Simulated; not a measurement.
The numbers below are computed, except where a source is named.
All-electron atom: the americium ion Am+ in [Rn] 5f7 7s1. Level of theory: Dirac Kohn-Sham, PBE, spin-unpolarised, spherical densities, finite nucleus; open shells are shared between the two j in proportion to 2j + 1; Fermi nuclear charge, rms radius 5.9048 fm (a radial shooting solver on a logarithmic mesh with Libxc functionals).

Radial electron density D(r) = 4 pi r^2 rho(r):

r (bohr),D(r) (e/bohr)
0.002216,68.73
0.0026,80.50
0.003051,93.10
0.00358,106.1
0.004202,118.8
0.004891,130.0
0.00574,139.8
0.006736,146.8
0.007905,150.0
0.009276,149.2
0.01089,145.0
0.01277,138.8
0.01499,133.1
0.01759,131.1
0.02048,134.9
0.02403,145.8
0.0282,161.6
0.0331,177.0
0.03884,185.1
0.04558,181.6
0.05349,168.3
0.06277,154.2
0.07366,150.6
0.08575,160.6
0.1006,176.5
0.1181,180.3
0.1386,162.1
0.1626,132.4
0.1908,114.5
0.224,119.3
0.2628,131.6
0.3084,126.9
0.3591,101.6
0.4214,69.63
0.4945,50.12
0.5803,44.26
0.6809,41.45
0.7991,34.89
0.9377,26.30
1.1,19.35
1.291,14.72
1.503,11.28
1.764,7.871
2.07,4.874
2.43,2.710
2.851,1.437
3.346,0.7859
3.926,0.4484
4.608,0.2450
5.407,0.1155
6.295,0.04599
7.387,0.01314
8.669,0.002646
10.17,0.0003572

D(r) has 4 maxima, at r = 0.00829, 0.0401, 0.113, 0.276 bohr, and minima at 0.0173, 0.0708, 0.199 bohr, inside which lie 2.10, 10.86, 30.21 electrons.

Time and hardware: the run behind this needed 0.27 s of wall time on one thread (processor not recorded).
